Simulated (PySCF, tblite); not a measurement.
Isomers of C5H7ClF2O2. Method: GFN2-xTB as coded in tblite; computed harmonic values from a numerical Hessian at the method's own geometry, unscaled. Errors from tens to a few hundred cm⁻¹ against measured bands are possible. One conformer each.

Electronic energies: PBE0/pcSseg-1 single points on the GFN2-xTB geometries (PySCF, gas phase).

| SMILES | electronic energy, lowest = 0 (kJ/mol) |
| --- | --- |
| C[C@@H](Cl)[C@H](C(=O)O)C(F)F | 0.0 |
| FC(F)(Cl)C1OCCCO1 | 125.6 |
| COCC(=O)[C@@H](F)[C@@H](F)Cl | 190.9 |

How do GFN2-xTB zero-point energies change the relative energies?

```csv
SMILES,ZPE (kJ/mol),of it from modes above 1550 cm⁻¹,electronic (kJ/mol),"with ZPE, lowest = 0 (kJ/mol)",lowest mode (cm⁻¹),rings
C[C@@H](Cl)[C@H](C(=O)O)C(F)F,310.8,138.9,0.0,0.0,22,0
FC(F)(Cl)C1OCCCO1,316.6,124.3,125.6,131.5,34,1
COCC(=O)[C@@H](F)[C@@H](F)Cl,304.5,132.9,190.9,184.6,30,0
```

The zero-point energies span 12.1 kJ/mol, from `COCC(=O)[C@@H](F)[C@@H](F)Cl` to `FC(F)(Cl)C1OCCCO1`. The order is unchanged.

And how do the electronic energies of GFN2-xTB itself compare?

`C[C@@H](Cl)[C@H](C(=O)O)C(F)F` 0.0; `FC(F)(Cl)C1OCCCO1` 42.7; `COCC(=O)[C@@H](F)[C@@H](F)Cl` 160.3 kJ/mol, lowest = 0. Against the energies above, taken from the same isomer `C[C@@H](Cl)[C@H](C(=O)O)C(F)F`, the largest difference is 82.9 kJ/mol.

Wall time of the runs with 17 atoms in the input, where recorded: PBE0/pcSseg-1 NMR shielding in PySCF (3 runs), 38 to 54 s each. They ran on one thread of Arm Neoverse V1 or Arm Neoverse V2 (where recorded). The times give a sense of scale. Some hosts were shared with other jobs, which can slow a run.
